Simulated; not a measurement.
The numbers below are computed, except where a source is named.
Ionisation ladder of tin, from Sn44+ to Sn49+. Each ion is in the ground configuration listed by NIST, and IE = E(next ion) - E(this ion), with E = 0 for the bare nucleus. Code: a radial shooting solver on a logarithmic mesh with Libxc functionals. Model: Dirac Kohn-Sham, PBE, spin-unpolarised, spherical densities, finite nucleus; open shells fill j = l - 1/2 first; Fermi nuclear charge, rms radius 4.6519 fm.

Sn44+: configuration [He] 2s2 2p2; E (hartree) -3724.00718; IE, Delta-SCF (eV) 7561.0; -e(HOMO) (eV) 7445.4; HOMO 2p1/2; <r> HOMO (bohr) 0.1000; IE, NIST (eV) 7531; kind semi-emp.; error (eV) +30.0
Sn45+: configuration [He] 2s2 2p1; E (hartree) -3446.14583; IE, Delta-SCF (eV) 7792.5; -e(HOMO) (eV) 7676.7; HOMO 2p1/2; <r> HOMO (bohr) 0.0991; IE, NIST (eV) 7790; kind theory; error (eV) +2.5
Sn46+: configuration [He] 2s2; E (hartree) -3159.77638; IE, Delta-SCF (eV) 8125.5; -e(HOMO) (eV) 8031.6; HOMO 2s1/2; <r> HOMO (bohr) 0.118; IE, NIST (eV) 8103; kind semi-emp.; error (eV) +22.5
Sn47+: configuration [He] 2s1; E (hartree) -2861.17017; IE, Delta-SCF (eV) 8308.2; -e(HOMO) (eV) 8218.4; HOMO 2s1/2; <r> HOMO (bohr) 0.117; IE, NIST (eV) 8307.0; kind theory; error (eV) +1.3
Sn48+: configuration [He]; E (hartree) -2555.84837; IE, Delta-SCF (eV) 34403; -e(HOMO) (eV) 34005; HOMO 1s1/2; <r> HOMO (bohr) 0.0289; IE, NIST (eV) 34257.1; kind theory; error (eV) +145.4
Sn49+: configuration 1s1; E (hartree) -1291.57845; IE, Delta-SCF (eV) 35146; -e(HOMO) (eV) 34794; HOMO 1s1/2; <r> HOMO (bohr) 0.0287; IE, NIST (eV) 35192.5; kind theory; error (eV) -46.9

Reference values: NIST Atomic Spectra Database (exp. = measured, semi-emp. = semi-empirical, theory = theoretical value adopted there). The ionisation energy per charge of the ion left behind rises most, in proportion, at Sn48+ ([He]), from 173.09 to 702.09 eV. Spin polarisation and multiplet splitting are left out, so open shells lie too high by an amount that depends on their filling.

Beside tabulated values, note that spin-unpolarised runs miss the spin-polarisation part of the exchange energy of open shells.

Timing: 6 timed runs behind this needed 0.02 to 0.04 s of wall time each (median 0.03 s), on one thread (processor not recorded).
